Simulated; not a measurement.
Values are calculated unless marked as measured or tabulated.
Ionisation ladder of protactinium, from Pa XLV to Pa LXVI. Each ion is in the ground configuration listed by NIST, and IE = E(next ion) - E(this ion). Level of theory: non-relativistic Kohn-Sham, LDA (Slater exchange, Perdew-Wang correlation), spin-unpolarised, spherical densities, point nucleus; relativity is left out, which matters for an element this heavy (a radial shooting solver on a logarithmic mesh with Libxc functionals).

\begin{tabular}{lrrrrrr}
species & configuration & E (hartree) & IE, Delta-SCF (eV) & IE, NIST (eV) & kind & error (eV) \\ \hline
Pa XLV & [Kr] 4d10 4f1 & -23786.6500 & 2144.6 & 2130 & theory & +14.6 \\
Pa XLVI & [Kr] 4d10 & -23707.8385 & 2496.2 & 2483 & theory & +13.2 \\
Pa XLVII & [Kr] 4d9 & -23616.1045 & 2566.2 & 2550 & theory & +16.2 \\
Pa XLVIII & [Kr] 4d8 & -23521.7996 & 2636.7 & 2620 & theory & +16.7 \\
Pa XLIX & [Kr] 4d7 & -23424.9029 & 2707.8 & 2696 & theory & +11.8 \\
Pa L & [Kr] 4d6 & -23325.3939 & 2779.4 & 2766 & theory & +13.4 \\
Pa LI & [Kr] 4d5 & -23223.2522 & 2851.6 & 2837 & theory & +14.6 \\
Pa LII & [Kr] 4d4 & -23118.4579 & 2924.3 & 2968 & theory & -43.7 \\
Pa LIII & [Kr] 4d3 & -23010.9912 & 2997.6 & 3040 & theory & -42.4 \\
Pa LIV & [Kr] 4d2 & -22900.8327 & 3071.3 & 3119 & theory & -47.7 \\
Pa LV & [Kr] 4d1 & -22787.9637 & 3145.6 & 3193 & theory & -47.4 \\
Pa LVI & [Kr] & -22672.3656 & 3424.0 & 3488 & theory & -64.0 \\
Pa LVII & [Ar] 3d10 4s2 4p5 & -22546.5363 & 3495.6 & 3558 & theory & -62.4 \\
Pa LVIII & [Ar] 3d10 4s2 4p4 & -22418.0742 & 3567.5 & 3637 & theory & -69.5 \\
Pa LIX & [Ar] 3d10 4s2 4p3 & -22286.9709 & 3639.5 & 3709 & theory & -69.5 \\
Pa LX & [Ar] 3d10 4s2 4p2 & -22153.2203 & 3711.7 & 4077 & theory & -365.3 \\
Pa LXI & [Ar] 3d10 4s2 4p1 & -22016.8195 & 3783.7 & 4161 & theory & -377.3 \\
Pa LXII & [Ar] 3d10 4s2 & -21877.7720 & 3966.9 & 4370 & theory & -403.1 \\
Pa LXIII & [Ar] 3d10 4s1 & -21731.9901 & 4035.0 & 4454 & semi-emp. & -419.0 \\
Pa LXIV & [Ar] 3d10 & -21583.7072 & 7208.1 & 7181 & theory & +27.1 \\
Pa LXV & [Ar] 3d9 & -21318.8153 & 7375.5 & 7341 & theory & +34.5 \\
Pa LXVI & [Ar] 3d8 & -21047.7691 & 7544.4 & 7510 & theory & +34.4 \\
\end{tabular}

Reference values: NIST Atomic Spectra Database (exp. = measured, semi-emp. = semi-empirical, theory = theoretical value adopted there). The ionisation energy per charge of the ion left behind rises most, in proportion, at Pa LXIV ([Ar] 3d10), from 64.047 to 112.63 eV. Relativity is left out here, which matters for elements this heavy. Spin polarisation and multiplet splitting are left out, so open shells lie too high by an amount that depends on their filling.

Beside tabulated values, note that spin-unpolarised runs miss the spin-polarisation part of the exchange energy of open shells.

Run times: 23 timed runs behind this needed 0.05 to 0.08 s of wall time each (median 0.07 s), on one thread (processor not recorded).
